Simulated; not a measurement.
Problem. No2+, 100 electrons, occupied as [Xe] 4f14 5d10 5f14 6s1 6p6 6d1 (not the ground configuration). Method: scalar-relativistic Kohn-Sham, r2SCAN, spin-polarised, spherical densities, finite nucleus; open shells are filled with parallel spins first (spin-orbit coupling, left out, can overturn this in heavy ions); meta-GGA in the generalised Kohn-Sham scheme; Fermi nuclear charge, rms radius 5.9 fm (estimated from 0.836 A^(1/3) + 0.57 fm); computed with a radial shooting solver on a logarithmic mesh with Libxc functionals. Some entries of the table are withheld. Estimate them.

orbital,occ.,eigenvalue (hartree),<1/r> (bohr^-1),<r^2> (bohr^2)
1s up,1,-5516.654,149.8,0.0001927
1s down,1,-5516.650,149.8,0.0001927
2s up,1,-1076.861,35.42,0.002837
2s down,1,-1076.858,35.42,0.002837
2p up,3,-857.2425,27.63,0.002707
2p down,3,-857.2397,27.63,0.002707
3s up,1,-281.5805,12.90,0.01822
3s down,1,-281.5788,12.90,0.01822
3p up,3,-221.8479,10.76,0.02051
3p down,3,-221.8461,10.76,0.02050
3d up,5,-178.0139,9.830,0.01728
3d down,5,-178.0114,9.830,0.01728
4s up,1,-76.60821,5.650,0.08232
4s down,1,-76.60266,5.650,0.08232
4p up,3,-57.13928,4.821,0.09915
4p down,3,-57.13345,4.822,0.09914
4d up,5,-40.34780,4.340,0.1072
4d down,5,-40.34123,4.341,0.1072
4f up,7,-23.61168,3.995,0.1006
4f down,7,-23.60576,3.995,0.1006
5s up,1,-18.27249,2.611,0.3351
5s down,1,-18.26218,2.610,0.3351
5p up,3,-12.03883,2.208,0.4348
5p down,3,-12.02979,2.209,0.4342
5d up,5,-6.22986,1.860,0.5837
5d down,5,-6.21530,1.863,0.5813
6s up,1,-3.12218,1.107,1.619
6s down,0,-3.05899,1.109,1.618
6p up,3,-1.67282,0.8483,2.606
6p down,3,-1.61485,0.8456,2.617
5f up,7,-0.94582,1.302,1.280
5f down,7,-0.91569,1.310,1.261
7s up,0,-0.62747,0.4099,10.51
7s down,0,-0.58304,0.4091,10.61
6d up,1,-0.54224,0.5173,(1)
6d down,0,-0.49689,0.5146,(2)
7p up,0,-0.39399,0.3008,18.80

Solution. 
(1) 6d up <r^2> (bohr^2): 6.963
(2) 6d down <r^2> (bohr^2): 7.042

Time and hardware: the run behind this needed 0.44 s of wall time on one thread (processor not recorded).
